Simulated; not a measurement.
Reactions of BF₂H₄NSi, SMILES `N[SiH2]B(F)F`.

Gas-phase electronic energies from the program, PBE0-D4/def2-TZVP geometries. CCSD(T)/CBS adds triple-zeta CCSD(T) − MP2 to the extrapolated MP2 energy (def2 sets, frozen cores). This one scheme is used for every species. Functionals use def2-TZVPP. B3LYP here is the variant with VWN-RPA as its local correlation; programs differ in this. No spin–orbit coupling; open shells (•) take unrestricted orbitals. One conformer a species, not always the lowest.

| reaction | CCSD/CBS(def2) (eV) | B3LYP-D4 (eV) | PBE0-D4 (eV) | MP2/CBS(def2) (eV) |
| --- | --- | --- | --- | --- |
| `N[SiH2]B(F)F` + H–F → `FB(F)F` + `N[SiH3]` | -1.70 | -1.71 | -1.62 | -1.70 |
| `N[SiH2]B(F)F` + `FCS[SiH3]` → `N[SiH2]CS[SiH3]` + `FB(F)F` | -2.66 | -2.53 | -2.53 | -2.82 |
| `N[SiH2]B(F)F` → `BN[SiH](F)F` | -1.84 | -1.72 | -1.59 | -1.93 |
| `N[SiH2]B(F)F` + H₂ → `N[SiH2]BF` + H–F | 1.45 | 1.56 | 1.50 | 1.50 |
| `N[SiH2]B(F)F` → `FBF` + `N[SiH]` | 1.27 | 1.22 | 1.42 | 1.37 |
| `N[SiH2]B(F)F` → `NB(F)F` + `[SiH2]` | 1.39 | 1.38 | 1.55 | 1.61 |
| `N[SiH2]B(F)F` → `F[B]F`• + `N[SiH2]`• | 3.84 | 3.66 | 3.69 | 3.85 |
| `N[SiH2]B(F)F` + `F[SiH2]Cl` → `FB(F)F` + `N[SiH2][SiH2]Cl` | -0.21 | -0.25 | -0.34 | -0.20 |
| `N[SiH2]B(F)F` + H₂ → `N[SiH3]` + `FBF` | -0.55 | -0.49 | -0.44 | -0.52 |
| `N[SiH2]B(F)F` + `N[SiH](F)S` → `N[SiH2]S[SiH](N)F` + `FBF` | -1.09 | -1.10 | -1.09 | -1.25 |

Question: Give the CCSD(T)/CBS values in the same order. (An estimate is asked.)

Answer: The calculation gave: -1.66, -2.65, -1.82, 1.48, 1.28, 1.45, 3.88, -0.21, -0.50, -1.12 eV.

Largest T1 diagnostic: 0.015, for `F[B]F`•.

Wall-clock times of runs on species here (2 to 14 atoms): PBE0-D4/def2-TZVPP single point (19 runs), 0.05 to 5.5 s each on 2 to 4 threads, plus one NVIDIA H100 GPU for 2 of the runs; PBE0-D4/def2-TZVP vibrational analysis (17 runs), 0.15 s to 3.3 min each on 2 to 4 threads. They ran on various AMD EPYC, Arm Neoverse and Intel Xeon processors (where recorded). Some hosts and some GPUs were shared, and the program was a development build.
